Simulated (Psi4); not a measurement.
C$_{5}$H$_{13}$N$_{2}$, doublet, geometry from GFN2-xTB; TPSS/6-31G run with Psi4 1.11.

Psi4 was given this input:
```
memory 2 GB

molecule {
0 2
  C     2.92398644   -0.43238739   -0.89064364
  N     2.27463194    0.23795920    0.16509093
  C     0.98067623    0.69919784   -0.08152281
  C    -0.09038718   -0.39270895    0.28600927
  N    -1.41256827    0.11631037    0.05886480
  C    -2.00284117    0.74995391    1.21343791
  C    -2.31519468   -0.77866005   -0.62545253
  H     2.50551232   -0.22502090   -1.88812367
  H     3.98425468   -0.16586221   -0.87097200
  H     2.87874557   -1.51804546   -0.71881391
  H     0.79087956    1.56119846    0.56516970
  H     0.79490376    0.97520959   -1.13400529
  H     0.09465706   -1.25807695   -0.35262892
  H     0.08019679   -0.68416167    1.32927538
  H    -2.90797180    1.27563460    0.91103219
  H    -1.30159007    1.47416138    1.62305723
  H    -2.26283227    0.02907097    2.00379258
  H    -2.59291744   -1.65350491   -0.01760097
  H    -1.85118813   -1.12718194   -1.54667086
  H    -3.22453357   -0.23568032   -0.88217077
}

set basis 6-31g
set reference uks

energy('tpss')
print_variables()
```

It wrote (shortened):

```
   => Loading Basis Set <=

    Name: 6-31G
    Role: ORBITAL
    Keyword: BASIS

         ---------------------------------------------------------
                                   SCF
               by Justin Turney, Rob Parrish, Andy Simmonett
                          and Daniel G. A. Smith
                              UKS Reference
         ---------------------------------------------------------

  ==> Geometry <==

    Molecular point group: c1
    Full point group: C1

    Geometry (in Angstrom), charge = 0, multiplicity = 2:

       Center              X                  Y                   Z               Mass
    ------------   -----------------  -----------------  -----------------  -----------------
         C            2.894404516057    -0.447630530168    -0.900254065749    12.000000000000
         N            2.245050016057     0.222716059832     0.155480504251    14.003074004430
         C            0.951094306057     0.683954699832    -0.091133235749    12.000000000000
         C           -0.119969103943    -0.407952090168     0.276398844251    12.000000000000
         N           -1.442150193943     0.101067229832     0.049254374251    14.003074004430
         C           -2.032423093943     0.734710769832     1.203827484251    12.000000000000
         C           -2.344776603943    -0.793903190168    -0.635062955749    12.000000000000
         H            2.475930396057    -0.240264040168    -1.897734095749     1.007825032230
         H            3.954672756057    -0.181105350168    -0.880582425749     1.007825032230
         H            2.849163646057    -1.533288600168    -0.728424335749     1.007825032230
         H            0.761297636057     1.545955319832     0.555559274251     1.007825032230
         H            0.765321836057     0.959966449832    -1.143615715749     1.007825032230
         H            0.065075136057    -1.273320090168    -0.362239345749     1.007825032230
         H            0.050614866057    -0.699404810168     1.319664954251     1.007825032230
         H           -2.937553723943     1.260391459832     0.901421764251     1.007825032230
         H           -1.331171993943     1.458918239832     1.613446804251     1.007825032230
         H           -2.292414193943     0.013827829832     1.994182154251     1.007825032230
         H           -2.622499363943    -1.668748050168    -0.027211395749     1.007825032230
         H           -1.880770053943    -1.142425080168    -1.556281285749     1.007825032230
         H           -3.254115493943    -0.250923460168    -0.891781195749     1.007825032230

  Running in c1 symmetry.

  Rotational constants: A =      0.19896  B =      0.04017  C =      0.03569 [cm^-1]
  Rotational constants: A =   5964.71869  B =   1204.40704  C =   1070.09084 [MHz]
  Nuclear repulsion =  320.320475876468720

  Charge       = 0
  Multiplicity = 2
  Electrons    = 57
  Nalpha       = 29
  Nbeta        = 28

  ==> Algorithm <==

  SCF Algorithm Type is DF.
  DIIS enabled.
  MOM disabled.
  Fractional occupation disabled.
  Guess Type is SAD.
  Energy threshold   = 1.00e-06
  Density threshold  = 1.00e-06
  Integral threshold = 1.00e-12

  ==> Primary Basis <==

  Basis Set: 6-31G
    Blend: 6-31G
    Number of shells: 61
    Number of basis functions: 89
    Number of Cartesian functions: 89
    Spherical Harmonics?: false
    Max angular momentum: 1

  ==> DFT Potential <==

   => LibXC <=

    Version 7.1.2
    S. Lehtola, C. Steigemann, M. J. T. Oliveira, and M. A. L. Marques,  SoftwareX 7, 1–5 (2018) (10.1016/j.softx.2017.11.002)

   => Composite Functional: TPSS <=

    TPSS Meta-GGA XC Functional

    J. Tao, et al., Phys. Rev. Lett., 91, 146401, 2003

    Deriv               =              1
    GGA                 =           TRUE
    Meta                =           TRUE

    Exchange Hybrid     =          FALSE
    MP2 Hybrid          =          FALSE

   => Exchange Functionals <=

    1.0000   XC_MGGA_X_TPSS

   => Correlation Functionals <=

    1.0000   XC_MGGA_C_TPSS

   => LibXC Density Thresholds  <==

    XC_MGGA_C_TPSS:  1.00E-15
    XC_MGGA_X_TPSS:  1.00E-15

   => Molecular Quadrature <=

    Radial Scheme          =       TREUTLER
    Pruning Scheme         =           NONE
    Nuclear Scheme         =       TREUTLER

    Blocking Scheme        =         OCTREE
    BS radius alpha        =              1
    Pruning alpha          =              1
    Radial Points          =             75
    Spherical Points       =            302
    Total Points           =         420324
    Total Blocks           =           3096
    Max Points             =            256
    Max Functions          =             85
    Weights Tolerance      =       1.00E-15

   => Loading Basis Set <=

    Name: (6-31G AUX)
    Role: JKFIT
    Keyword: DF_BASIS_SCF

  ==> Integral Setup <==

  SCF_SUBTYPE=INCORE selected. In-core MEM_DF algorithm will be used.
  Using in-core AOs.

  ==> MemDFJK: Density-Fitted J/K Matrices <==

    J tasked:                   Yes
    K tasked:                    No
    wK tasked:                   No
    Algorithm:                 Core
    Schwarz Cutoff:           1E-12
    Mask sparsity (%):       4.3429
    Fitting Condition:        1E-10

   => Auxiliary Basis Set <=

  Basis Set: (6-31G AUX)
    Blend: CC-PVDZ-JKFIT
    Number of shells: 285
    Number of basis functions: 892
    Number of Cartesian functions: 892
    Spherical Harmonics?: false
    Max angular momentum: 3

  Minimum eigenvalue in the overlap matrix is 4.9824740225E-03.
  Reciprocal condition number of the overlap matrix is 9.0985888244E-04.
    Using symmetric orthogonalization.

  ==> Pre-Iterations <==

  SCF Guess: Superposition of Atomic Densities via on-the-fly atomic UHF (no occupation information).

   -------------------------
    Irrep   Nso     Nmo
   -------------------------
     A         89      89
   -------------------------
    Total      89      89
   -------------------------

  ==> Iterations <==

                           Total Energy        Delta E     RMS |[F,P]|

   @DF-UKS iter SAD:  -307.06366677242460   -3.07064e+02   0.00000e+00
   @DF-UKS iter   1:  -307.15953368548259   -9.58669e-02   1.13835e-02 DIIS/ADIIS
   @DF-UKS iter   2:  -306.60890009273049    5.50634e-01   1.55437e-02 DIIS/ADIIS
   @DF-UKS iter   3:  -307.71659946057758   -1.10770e+00   2.15891e-03 DIIS/ADIIS
   @DF-UKS iter   4:  -307.73020483356510   -1.36054e-02   1.01217e-03 DIIS/ADIIS
   @DF-UKS iter   5:  -307.73360921516655   -3.40438e-03   3.06664e-04 DIIS/ADIIS
   @DF-UKS iter   6:  -307.73397577447076   -3.66559e-04   6.57505e-05 DIIS
   @DF-UKS iter   7:  -307.73399550443781   -1.97300e-05   2.36304e-05 DIIS
   @DF-UKS iter   8:  -307.73399781327214   -2.30883e-06   1.05256e-05 DIIS
   @DF-UKS iter   9:  -307.73399839300271   -5.79731e-07   1.86428e-06 DIIS
   @DF-UKS iter  10:  -307.73399841639082   -2.33881e-08   7.73732e-07 DIIS
  Energy and wave function converged.

  ==> Post-Iterations <==

   Electrons on quadrature grid:
      Nalpha   =   29.0000120411 ; deviation = 1.204e-05
      Nbeta    =   28.0000148573 ; deviation = 1.486e-05
      Ntotal   =   57.0000268984 ; deviation = 2.690e-05

   @Spin Contamination Metric:   3.157631351E-03
   @S^2 Expected:                7.500000000E-01
   @S^2 Observed:                7.531576314E-01
   @S   Expected:                5.000000000E-01
   @S   Observed:                5.000000000E-01

    Orbital Energies [Eh]
    ---------------------

    Alpha Occupied:

[...]
    Alpha Virtual:

[...]
    Beta Occupied:

[...]
      28A     -0.161781

    Beta Virtual:

[...]
      89A      1.760786

    Final Occupation by Irrep:
              A
    DOCC [    28 ]
    SOCC [     1 ]
    NA   [    29 ]
    NB   [    28 ]

  @DF-UKS Final Energy:  -307.73399841639082

   => Energetics <=

    Nuclear Repulsion Energy =            320.3204758764687199
    One-Electron Energy =               -1048.5971587852147877
    Two-Electron Energy =                 466.4959452905084163
    DFT Exchange-Correlation Energy =     -45.9532607981531100
    Empirical Dispersion Energy =           0.0000000000000000
    VV10 Nonlocal Energy =                  0.0000000000000000
    Total Energy =                       -307.7339984163908184

  UHF NO Occupations:
  HONO-2 :   27  A 1.9995053
  HONO-1 :   28  A 1.9994012
  HONO-0 :   29  A 1.0000000
  LUNO+0 :   30  A 0.0005988
  LUNO+1 :   31  A 0.0004947
  LUNO+2 :   32  A 0.0001902
  LUNO+3 :   33  A 0.0001249

Computation Completed

Properties will be evaluated at   0.000000,   0.000000,   0.000000 [a0]

Properties computed using the SCF density matrix

 Multipole Moments:

 ------------------------------------------------------------------------------------
     Multipole            Electronic (a.u.)      Nuclear  (a.u.)        Total (a.u.)
 ------------------------------------------------------------------------------------

 L = 1.  Multiply by 2.5417464519 to convert [e a0] to [Debye]
 Dipole X            :          2.5828665           -3.1863989           -0.6035324
 Dipole Y            :          1.2583558           -1.6419059           -0.3835501
 Dipole Z            :          0.6902089           -1.0351811           -0.3449723
 Magnitude           :                                                    0.7939572

 ------------------------------------------------------------------------------------

  Variable Map:
  ----------------------------------------------------------------------------
[...]
  Array Variable Map:
  ----------------------------------------------------------------------------
[...]
[...]
```
